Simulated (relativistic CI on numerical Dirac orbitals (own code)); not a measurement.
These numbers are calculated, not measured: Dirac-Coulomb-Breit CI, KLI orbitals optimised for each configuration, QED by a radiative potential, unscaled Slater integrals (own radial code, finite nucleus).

The strongest absorption lines from the ground level of an ion, among the configurations computed and to levels below about 21600 eV (vacuum wavelength in Å, gf): 0.6598 (0.44), 0.7141 (0.65), 0.7146 (1.1), 0.7149 (1.9), 0.7459 (0.59), 0.8746 (2.2), 0.8903 (0.26), 3.1262 (0.77).

(1) Which ion is it?
A. Pb LXXVI
B. Ac LXXXV
C. Re LXIX
D. Ac LXXXIII

Answers

(1) D. Ac LXXXIII has 7 electrons and the ground level 2s²2p³ ²P°3/2; the strongest line goes to 2s²2p²3d ²D5/2. The pattern of lines fixes the number of electrons, and along that sequence the line energies rise steadily with the charge (about as its square where n changes within one kind of shell, about linearly where n is kept but much faster in heavy ions where fine structure, which grows about as Z⁴, sets the gap, and irregularly where shells cross), which fixes Z. Configurations outside the model, such as inner-shell arrays, can give stronger lines. At this charge energies of transitions that change n are usually good to better than 1 %, and those within a shell (Δn = 0) to a few per cent.

LS names give the leading component of a level, which can be under half, so a name can repeat, a term be missing and a line seem to break the LS rules.

The calculation behind this needed 1 s on one thread (processor not recorded).
